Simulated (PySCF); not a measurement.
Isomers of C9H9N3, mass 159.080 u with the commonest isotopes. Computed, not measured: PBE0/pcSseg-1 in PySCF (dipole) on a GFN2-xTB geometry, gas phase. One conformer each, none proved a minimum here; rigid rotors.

Question: Order these by rotational constant C, smallest first.
A. `[CH3:1][n:2]1[cH:3][n:4][n:5][c:6]1-[c:7]1[cH:8][cH:9][cH:10][cH:11][cH:12]1` with N5–C6–C7–C8 -143°
B. `[CH3:1][c:2]1[cH:3][cH:4][cH:5][cH:6][c:7]1-[n:8]1[n:9][cH:10][cH:11][n:12]1` with C6–C7–N8–N9 0°
C. `[cH:1]1[cH:2][c:3]2[cH:4][n:5][n:6][n:7]2[cH:8][c:9]1[CH:10]1[CH2:11][CH2:12]1` with C8–C9–C10–C11 33°
D. `[CH2:1]=[CH:2][n:3]1[n:4][n:5][c:6]2[cH:7][c:8]([CH3:9])[cH:10][cH:11][c:12]12` with C1–C2–N3–N4 0°
E. `[CH2:1]=[CH:2][c:3]1[c:4]([CH3:5])[cH:6][cH:7][c:8]2[cH:9][n:10][n:11][n:12]12` with C1–C2–C3–C4 -33°
F. `[CH3:1][c:2]1[cH:3][cH:4][c:5](-[n:6]2[n:7][cH:8][cH:9][n:10]2)[cH:11][cH:12]1` with C4–C5–N6–N7 180°

Answer: F (458.1 MHz), D (503.5 MHz), C (519.9 MHz), A (534.4 MHz), B (556.3 MHz), E (596.5 MHz).

Question: Order these by rotational constant A, largest first.
A. `[cH:1]1[cH:2][c:3]2[cH:4][n:5][n:6][n:7]2[cH:8][c:9]1[CH:10]1[CH2:11][CH2:12]1` with C8–C9–C10–C11 33°
B. `[CH3:1][n:2]1[cH:3][n:4][n:5][c:6]1-[c:7]1[cH:8][cH:9][cH:10][cH:11][cH:12]1` with N5–C6–C7–C8 -143°
C. `[CH3:1][c:2]1[cH:3][cH:4][cH:5][cH:6][c:7]1-[n:8]1[cH:9][cH:10][n:11][n:12]1` with C6–C7–N8–C9 -35°
D. `[CH2:1]=[CH:2][n:3]1[n:4][n:5][c:6]2[cH:7][c:8]([CH3:9])[cH:10][cH:11][c:12]12` with C1–C2–N3–N4 0°
E. `[CH3:1][c:2]1[cH:3][cH:4][cH:5][cH:6][c:7]1-[n:8]1[n:9][cH:10][cH:11][n:12]1` with C6–C7–N8–N9 0°
F. `[CH3:1][c:2]1[cH:3][cH:4][c:5](-[n:6]2[n:7][cH:8][cH:9][n:10]2)[cH:11][cH:12]1` with C4–C5–N6–N7 180°
G. `[CH2:1]=[CH:2][c:3]1[c:4]([CH3:5])[cH:6][cH:7][c:8]2[cH:9][n:10][n:11][n:12]12` with C1–C2–C3–C4 -33°

Answer: F (3592 MHz), D (2726 MHz), A (2514 MHz), B (2270 MHz), C (2214 MHz), E (2162 MHz), G (1643 MHz).

Question: Order these by dipole moment, largest first.
A. `[CH2:1]=[CH:2][n:3]1[n:4][n:5][c:6]2[cH:7][c:8]([CH3:9])[cH:10][cH:11][c:12]12` with C1–C2–N3–N4 0°
B. `[CH3:1][n:2]1[cH:3][n:4][n:5][c:6]1-[c:7]1[cH:8][cH:9][cH:10][cH:11][cH:12]1` with N5–C6–C7–C8 -143°
C. `[CH3:1][c:2]1[cH:3][cH:4][c:5](-[n:6]2[cH:7][cH:8][n:9][n:10]2)[cH:11][cH:12]1` with C4–C5–N6–C7 169°
D. `[CH2:1]=[CH:2][c:3]1[c:4]([CH3:5])[cH:6][cH:7][c:8]2[cH:9][n:10][n:11][n:12]12` with C1–C2–C3–C4 -33°
E. `[cH:1]1[cH:2][c:3]2[cH:4][n:5][n:6][n:7]2[cH:8][c:9]1[CH:10]1[CH2:11][CH2:12]1` with C8–C9–C10–C11 33°
F. `[CH3:1][c:2]1[cH:3][cH:4][c:5](-[n:6]2[n:7][cH:8][cH:9][n:10]2)[cH:11][cH:12]1` with C4–C5–N6–N7 180°

Answer: B (5.94 D), E (5.47 D), D (5.04 D), C (4.60 D), A (4.02 D), F (0.45 D).

```tsv
SMILES	point group	Ia (u·Å²)	Ib (u·Å²)	Ic (u·Å²)	κ	μa (D)	μb (D)	μc (D)
Cc1ccc(-n2nccn2)cc1	Cs	140.70	965.70	1103.27	-0.96	0.44	0.00	0.06
C=Cn1nnc2cc(C)ccc21	Cs	185.40	821.37	1003.64	-0.90	1.37	3.78	0.00
c1cc2cnnn2cc1C1CC1	near Cs	201.03	810.58	972.10	-0.90	4.28	3.41	0.01
Cc1ccccc1-n1nccn1	Cs	233.76	677.83	908.51	-0.76	0.38	0.32	0.00
Cn1cnnc1-c1ccccc1	C1	222.60	770.23	945.61	-0.86	1.56	5.51	1.57
Cc1ccccc1-n1ccnn1	C1	228.25	708.27	903.94	-0.81	2.68	2.41	1.72
Cc1ccc(-n2ccnn2)cc1	C1	139.73	989.93	1123.79	-0.96	3.23	3.23	0.52
C=Cc1c(C)ccc2cnnn12	C1	307.60	550.27	847.21	-0.38	3.51	3.61	0.15
```

Timing: 8 timed runs behind this (PBE0/pcSseg-1 NMR shielding; inputs of 21 atoms) needed 52 s to 5.7 min of wall time each (median 97 s), on one thread of various Arm Neoverse and Intel Xeon processors (where recorded). Some hosts were shared, so the times are rough.
